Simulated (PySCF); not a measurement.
# Atomic charges by several schemes

Compound: C3H9FSSi.
Geometry (GFN2-xTB, Å), atoms numbered from 1 in this order:
```xyz
15
C3H9FSSi angstrom
C     -0.8722    1.3682    0.1933
C     -0.3316    0.0881   -0.4438
C     -1.4009   -1.0037   -0.4374
Si     1.2538   -0.5041    0.4104
F      1.8716   -1.7494   -0.4157
S      2.7298    1.0522    0.3454
H     -1.7487    1.7205   -0.3478
H     -1.1603    1.1899    1.2273
H     -0.1215    2.1556    0.1792
H     -0.0936    0.3133   -1.4912
H     -1.0304   -1.9128   -0.9052
H     -1.6999   -1.2418    0.5813
H     -2.2841   -0.6729   -0.9816
H      1.1148   -1.0281    1.7567
H      3.7685    0.2329    0.3072
```

Density: PBE0/pcSseg-1 (PySCF); schemes: Mulliken, IAO, Hirshfeld and ESP-fitted. The structure is a single GFN2-xTB conformer in the gas phase; no vibrational or solvent corrections.

Question: For which atoms does the sign change between the 4 schemes (beyond +0.03 e in one, beyond −0.03 e in another)?

Answer: C2.

Question: Which atoms carry the lowest charge in the Mulliken, IAO, Hirshfeld and ESP-fitted schemes?

Answer: The schemes don't all agree: Mulliken C2 (-0.624); IAO F5 (-0.538); Hirshfeld F5 (-0.207); ESP-fitted C1 (-0.673).

Question: Tabulate the Mulliken, IAO, Hirshfeld and ESP-fitted charges.

Answer: In e:

```tsv
atom	environment	Mulliken	IAO	Hirshfeld	ESP-fitted
C1	methyl carbon	-0.250	-0.415	-0.117	-0.673
C2	sp3 carbon bound to silicon	-0.624	-0.387	-0.105	+0.418
C3	methyl carbon	-0.242	-0.415	-0.116	-0.474
Si4	fluorine-bound silicon	+0.985	+1.129	+0.412	+0.266
F5	silicon-bound fluorine	-0.423	-0.538	-0.207	-0.256
S6	sulfur bonded to Si and H	-0.413	-0.342	-0.145	-0.439
H7	methyl hydrogen	+0.123	+0.144	+0.045	+0.159
H8	methyl hydrogen	+0.114	+0.136	+0.040	+0.169
H9	methyl hydrogen	+0.135	+0.143	+0.037	+0.214
H10	methine hydrogen	+0.161	+0.151	+0.043	-0.010
H11	methyl hydrogen	+0.129	+0.146	+0.043	+0.122
H12	methyl hydrogen	+0.112	+0.136	+0.040	+0.119
H13	methyl hydrogen	+0.121	+0.143	+0.044	+0.122
H14	Si–H hydrogen	-0.095	-0.150	-0.077	-0.016
H15	S–H hydrogen	+0.166	+0.118	+0.064	+0.278
```

Mean size of the charges over all atoms: IAO 0.299 e, Mulliken 0.273 e, ESP-fitted 0.249 e, Hirshfeld 0.102 e. Each set sums to the total charge, 0, to within 0.001 e. The Mulliken scheme gives each basis function's population to the atom it is centred on and halves the overlap population of two atoms between them.

Question: How closely do the schemes follow one another over all atoms?

Answer: Correlation coefficient and root-mean-square difference: IAO with Hirshfeld 0.99, 0.258 e; Mulliken with IAO 0.97, 0.103 e; Mulliken with Hirshfeld 0.96, 0.233 e; IAO with ESP-fitted 0.59, 0.330 e; Hirshfeld with ESP-fitted 0.58, 0.252 e; Mulliken with ESP-fitted 0.44, 0.358 e.

Question: How many electrons does the Mulliken scheme count on C3?

Answer: Z − q = 6 − (-0.242) = 6.242.

Question: Sum the charges by element, for elements with more than one atom.

Answer: 
| element | atoms | Mulliken | IAO | Hirshfeld | ESP-fitted |
| --- | --- | --- | --- | --- | --- |
| C | 3 | -1.116 | -1.217 | -0.338 | -0.729 |
| H | 9 | +0.967 | +0.967 | +0.278 | +1.157 |

Run time: the PBE0/pcSseg-1 NMR shielding run behind this (15 atoms in its input) took 35 s on one thread of Arm Neoverse N1, with a peak memory of 0.74 GiB. The host was shared, so the time is rough.
